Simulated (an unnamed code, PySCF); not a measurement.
Gas-phase reaction 2 R1 → P1 + P2, each structure at its B3LYP-D3(BJ)/def2-SVP stationary point, reached from a drawn start (curvature not checked).
R1: H3O3Sn (SMILES [OH][Sn]([OH])[OH]), charge 0, multiplicity 2.
P1, H2O2Sn (SMILES [OH][Sn][OH]) (charge 0, multiplicity 1):
```xyz
5

O      1.2795    -0.3191    -0.7773
Sn    -0.4107     0.7020    -1.1735
O     -1.3450     0.4312     0.5900
H      1.3566    -0.7268     0.0976
H     -0.8804    -0.0872     1.2631
```
P2, H4O4Sn (SMILES [OH][Sn]([OH])([OH])[OH]) (charge 0, multiplicity 1):
```xyz
9

O      0.3852     1.6289    -1.0534
Sn     0.0002     0.0001     0.0000
O     -1.1989     0.2302     1.5556
O     -0.9208    -1.2466    -1.2280
O      1.7346    -0.6128     0.7257
H     -0.2849     1.7602    -1.7409
H     -0.6943     0.4764     2.3452
H     -1.4817    -1.8636    -0.7345
H      2.4604    -0.3727     0.1304
```

```tsv
level	reaction energy (eV)	cost
HF/def2-TZVPPD	-1.777	-
HF/def2-QZVPPD	-1.775	-
PBE/def2-TZVPPD	-1.680	×1
PBE-D3(BJ)/def2-TZVPPD	-1.686	×1
PBE-D4/def2-TZVPPD	-1.685	×1
r2SCAN/def2-TZVPPD	-1.707	×1
B3LYP-D3(BJ)/def2-TZVPPD	-1.870	×1
wB97X-V/def2-TZVPPD	-2.118	×2
MP2/def2-TZVPPD	-2.147	-
MP2/def2-QZVPPD	-2.173	×2
MP2/CBS(def2-TZVPPD, def2-QZVPPD)	-2.194	-
SCS-MP2/def2-SVPD	-2.142	-
CCSD(T)/def2-SVPD	-2.065	×9
MP2/CBS(def2-TZVPPD, def2-QZVPPD) + ΔCCSD(T)/def2-TZVPPD	-2.193	×60*
```

P less R. No zero-point or thermal terms; singlets are restricted closed shells; open shells are unrestricted; no spin–orbit coupling. One arrangement of each flexible species, with no search for the lowest.

Frozen-core correlation throughout. In cc and def2 sets filled d and f shells under p-block atoms count as core. CBS(a, b) extrapolates the correlation energy as X⁻³ and adds the Hartree–Fock energy of set b.

Programs: the unnamed code with Gaussian orbitals; PySCF for the D3/D4 terms. Each number belongs to the level named beside it. Elements past Kr take the def2 small-core potentials, without spin–orbit coupling.

Costs are rough ratios of core time to PBE/def2-TZVPPD (about 21 s over the structures, on one shared machine); a dash marks a level with no comparable run of its own. A star marks coupled-cluster runs past 200 virtual orbitals, where the program's memory plan changes under this machine's limit, so their costs aren't comparable with smaller runs.
